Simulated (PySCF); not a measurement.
All of these have the formula C6H12F2O. The calculation used TDDFT CAM-B3LYP/def2-SVPD, vertical, gas phase, core orbitals frozen in the response in PySCF 2.14.0, density-fitted response routines. Geometries: PBE0-D3(BJ)/def2-SVP; one conformer of each isolated species. Triplets are in the Tamm–Dancoff approximation.

A. `CC(C)O[C@H](C)C(F)F`
B. `CC(F)(OC(F)(C)C)C`
C. `C(F)([C@@H](CC)OCC)F`
D. `C[C@H](CF)OC(C)(C)F`

Lowest singlet levels (six at most, fewer where fewer were computed) with oscillator strengths:

1. 8.08 eV (f 0.022); 8.59 eV (f 0.005); 8.75 eV (f 0.004); 9.07 eV (f 0.002); 9.12 eV (f 0.013); 9.26 eV (f 0.010); T1 8.00 eV
2. 7.62 eV (f 0.007); 7.99 eV (f 0.032); 8.31 eV (f 0.003); 8.42 eV (f 0.010); 8.77 eV (f 0.009); 9.20 eV (f 0.003); T1 7.46 eV
3. 7.54 eV (f 0.011); 8.03 eV (f 0.011); 8.28 eV (f 0.002); 8.48 eV (f 0.006); 8.80 eV (f 0.001); 8.96 eV (f 0.009); T1 7.42 eV
4. 8.89 eV (f 0.013); 8.98 eV (f 0.040); 9.46 eV (f 0.025); 9.74 eV (f 0.003); 9.87 eV (f 0.040); 9.94 eV (f 0.009); T1 8.80 eV

Task: Match each spectrum to its molecule.

Result: 1 = D, 2 = C, 3 = A, 4 = B.
- A: S1 at 7.54 eV, HOMO→LUMO (87%); Löwdin shares by element: HOMO oxygen 54%, carbon 24% or more (atoms not listed hold the other 23%); LUMO carbon 23% or more, hydrogen 18% or more (atoms not listed hold the other 59%); HOMO -9.14 and LUMO 1.29 eV.
- B: S1 at 8.89 eV, HOMO→LUMO (88%); Löwdin shares by element: HOMO oxygen 48%, fluorine 17%, carbon 6% or more (atoms not listed hold the other 29%); LUMO carbon 38% or more (atoms not listed hold the other 62%); HOMO -10.38 and LUMO 1.28 eV; point group C2.
- C: S1 at 7.62 eV, HOMO→LUMO (84%); Löwdin shares by element: HOMO oxygen 50%, carbon 25% or more (atoms not listed hold the other 25%); LUMO carbon 39% or more, hydrogen 7% or more (atoms not listed hold the other 54%); HOMO -9.16 and LUMO 1.32 eV.
- D: S1 at 8.08 eV, HOMO→LUMO (90%); Löwdin shares by element: HOMO oxygen 47%, carbon 24% or more (atoms not listed hold the other 29%); LUMO carbon 35% or more, hydrogen 9% or more (atoms not listed hold the other 56%); HOMO -9.62 and LUMO 1.19 eV.
A and C have S1 within 0.08 eV of each other; their strongest listed levels stand at 7.54 eV (f 0.011) and 7.99 eV (f 0.032).

Time and hardware: 4 timed runs behind this (TDDFT CAM-B3LYP/def2-SVPD; inputs of 21 atoms) needed 5.8 to 12 min of wall time each, on one thread of Arm Neoverse N1. The hosts were shared with other jobs.
